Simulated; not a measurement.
Task: The mean radii <r> (bohr) of the occupied orbitals of an atom or ion are listed with their occupations. Calculated with a radial shooting solver on a logarithmic mesh with Libxc functionals: Dirac Kohn-Sham, LDA (Slater exchange, Perdew-Wang correlation), spin-unpolarised, spherical densities, finite nucleus; Fermi nuclear charge, rms radius of each element as measured or else 0.836 A^(1/3) + 0.57 fm.

orbital  occ.       <r>
1s1/2       2  0.009833
2s1/2       2   0.04030
2p1/2       2   0.03123
2p3/2       4   0.04462
3s1/2       2    0.1068
3p1/2       2   0.09865
3p3/2       4    0.1225
3d3/2       4    0.1044
3d5/2       6    0.1109
4s1/2       2    0.2294
4p1/2       2    0.2246
4p3/2       4    0.2683
4d3/2       4    0.2596
4d5/2       6    0.2712
4f5/2       6    0.2504
4f7/2       8    0.2558
5s1/2       2    0.4537
5p1/2       2    0.4606
5p3/2       4    0.5467
5d3/2       4    0.5783
5d5/2       6    0.6042
6s1/2       2    0.9304
6p1/2       2    0.9930
5f5/2       6    0.7033
5f7/2       8    0.7204
6p3/2       4     1.231
6d3/2       4     1.665
7s1/2       2     2.460
6d5/2       6     1.826

Name the element and its charge. Open shells, if any, are shared by 2j + 1.

Result: Z = 112, copernicium, charge 0: Cn in [Rn] 5f14 6d10 7s2. The 1s radius gives Z: for a bare nucleus <r> = (2 gamma + 1)/(2Z) with gamma = sqrt(1 - (Z/c)^2), 0.009609 bohr for Z = 112, and screening makes it slightly larger (0.009833 here). The occupations add up to 112, and the charge is Z minus that.

The run behind this took 0.19 s of wall time on one thread (processor not recorded).
